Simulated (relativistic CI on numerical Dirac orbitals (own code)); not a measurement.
# One change at a time: Mc71+

Base calculation: Dirac-Coulomb-Breit CI, orbitals from a KLI potential per configuration, model QED (radiative potential, 1s self-energy scaled to tabulated hydrogen-like ionisation energies up to Z = 110 and extrapolated), unscaled Slater integrals.

Configuration list (outside the closed core [Ar] 3d10): 4s²4p⁶4d⁸, 4s²4p⁶4d⁷4f, 4s²4p⁵4d⁹, 4s²4p⁵4d⁸4f, 4s4p⁶4d⁹, 4s4p⁶4d⁸4f, 4s²4p⁶4d⁷5s, 4s²4p⁶4d⁶4f5s, 4s²4p⁶4d⁷5p, 4s²4p⁵4d⁸5s, 4s²4p⁶4d⁶5s5p, 4s²4p⁶4d⁷5f, 4p⁶4d⁹4f, 4s²4p⁶4d⁷6p, 4s4p⁶4d⁸5p, 4p⁶4d⁹5p, 4p⁶4d¹⁰, 4p⁵4d¹⁰4f, 4p⁶4d⁹5s, 4p⁵4d¹⁰5s, 4p⁵4d⁹4f5s. Double excitations out of closed p, d and f shells are left out; levels of such configurations are missing from the list, as are those of other unlisted configurations, and high levels can miss mixing partners.

Variants: (1) valence Slater integrals scaled by 0.9; (2) configuration mixing switched off; (3) one mean potential for all configurations. Shifts of the energy above 4s²4p⁶4d⁸ ³F4, in eV, for the lowest level and the first level of each name with at least 55 % of one term (blank where a level changes its place among those of its configuration and J or its character, or is not in the variant):

```
           Level     Base    Δ(1)    Δ(2)    Δ(3)
   4s²4p⁶4d⁸ ³F4    0.000   0.000   0.000   0.000
   4s²4p⁶4d⁸ ¹S0   23.925  -2.372  -1.217  -0.004
   4s²4p⁶4d⁸ ³F3  172.298  +0.129  -0.519  +0.004
   4s²4p⁶4d⁸ ¹G4  183.085  -0.989  -0.373  +0.003
   4s²4p⁶4d⁸ ³P1  183.194  -0.923  -0.687  +0.003
   4s²4p⁶4d⁸ ³F2  350.377  -0.304  -1.052  +0.008
   4s²4p⁶4d⁸ ³P0  369.151  -2.205  -1.555  +0.006
4s²4p⁶4d⁷4f ³D°1  399.175  +0.190  -2.930  -0.384
4s²4p⁶4d⁷4f ³P°0  407.604  -0.634  -3.490  -0.381
  4s²4p⁵4d⁹ ³F°4  528.639  +1.728  +3.031  -0.457
4s²4p⁶4d⁷4f ⁵D°0  565.154  +0.895  -3.162  -0.398
```

At this charge energies of transitions that change n are usually good to better than 1 %, and those within a shell (Δn = 0) to a few per cent.

Ionisation energy from the two ground configurations alone: base 5442.64 eV.

LS names give the leading component of a level, which can be under half, so a name can repeat, a term be missing and a line seem to break the LS rules.

Run times: 4 timed runs behind this took 2.8 to 3.4 s of wall time each, on one thread of Arm Neoverse V1. The hosts were shared, so the times are rough.
